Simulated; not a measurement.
Reaction (formal exchange of groups at the Al–B bond): `C[BH][AlH][SiH2]C` + `OCC(O)(F)F` → `C[SiH2][AlH][CH2]O` + `CBC(O)(F)F`

Gas-phase electronic energies from the program, PBE0-D4/def2-TZVP geometries. CCSD(T)/CBS is the MP2 limit (def2-TZVPP, def2-QZVPP) plus CCSD(T) − MP2 in def2-TZVPP, frozen cores. Each species was taken in one conformer, which may not be the lowest.

`C[BH][AlH][SiH2]C`:

Cartesian coordinates in Å:
```
C -2.622 -0.814 0.598
B -1.242 -1.526 0.456
Al 0.196 -1.231 -1.079
Si 1.822 0.625 -0.979
C 1.638 1.736 0.534
H -3.037 -0.344 -0.295
H -3.388 -1.425 1.084
H -2.412 0.000 1.315
H -0.938 -2.245 1.379
H 0.282 -2.216 -2.335
H 1.693 1.467 -2.209
H 3.216 0.082 -1.009
H 1.776 1.164 1.454
H 2.374 2.542 0.522
H 0.643 2.186 0.565
```

`OCC(O)(F)F`:

Cartesian coordinates in Å:
```
O -1.721 0.405 -0.039
C -0.497 0.538 0.618
C 0.657 0.001 -0.204
O 0.440 -1.304 -0.504
F 0.836 0.713 -1.344
F 1.814 0.147 0.496
H -1.843 -0.525 -0.255
H -0.472 0.021 1.585
H -0.320 1.601 0.787
H 1.105 -1.597 -1.139
```

`C[SiH2][AlH][CH2]O`:

Cartesian coordinates in Å:
```
C -0.788 2.032 -0.211
Si -1.389 0.630 0.892
Al -0.385 -1.543 0.339
C 1.410 -1.611 -0.489
O 1.912 -0.288 -0.664
H -1.166 2.996 0.137
H 0.303 2.056 -0.218
H -1.124 1.883 -1.240
H -2.882 0.563 0.859
H -1.035 0.937 2.314
H -1.074 -2.950 0.638
H 1.352 -2.152 -1.448
H 2.078 -2.216 0.148
H 2.787 -0.336 -1.057
```

`CBC(O)(F)F`:

Cartesian coordinates in Å:
```
C -0.047 -0.384 1.587
B -0.245 -0.513 0.066
C 0.334 0.558 -0.969
O -0.610 1.043 -1.834
F 1.347 -0.052 -1.679
F 0.890 1.644 -0.397
H -0.784 -0.914 2.191
H 0.076 0.643 1.934
H 0.920 -0.882 1.776
H -0.809 -1.440 -0.445
H -1.072 0.296 -2.228
```

```tsv
species	MP2/def2-QZVPP energy (Eh)
`C[BH][AlH][SiH2]C`	-637.83757
`OCC(O)(F)F`	-428.29946
`C[SiH2][AlH][CH2]O`	-687.62759
`CBC(O)(F)F`	-378.51425
```

Q: Work out ΔE.

A: ΔE = (-687.62759) + (-378.51425) − (-637.83757) − (-428.29946) = -0.00481 Eh = -12.6 kJ/mol. CCSD(T)/CBS gives -7.5 kJ/mol.

Largest T1 diagnostic among the species: 0.013.

From PBE to PBE0 (25 % exact exchange), in def2-TZVPP and without D4, ΔE moves by +6.4 kJ/mol. In def2-TZVPP, CCSD(T) changes the Hartree–Fock value by −6.5 kJ/mol (the triples alone add −1.0 kJ/mol) and MP2 changes it by −12.9 kJ/mol.

Wall-clock times of runs on species here (10 to 15 atoms): PBE0-D4/def2-TZVPP single point (4 runs), 0.95 to 5.5 s each; MP2/def2-QZVPP single point (4 runs), 7 to 45 s each; PBE0-D4/def2-TZVP relaxation (4 runs), 8.5 s to 2.2 min each; CCSD(T)/def2-TZVPP single point (4 runs), 58 s to 22 min each. They ran on 4 threads of AMD EPYC 9R45 or Arm Neoverse V1. The hosts were shared with other jobs. The program was a development build.
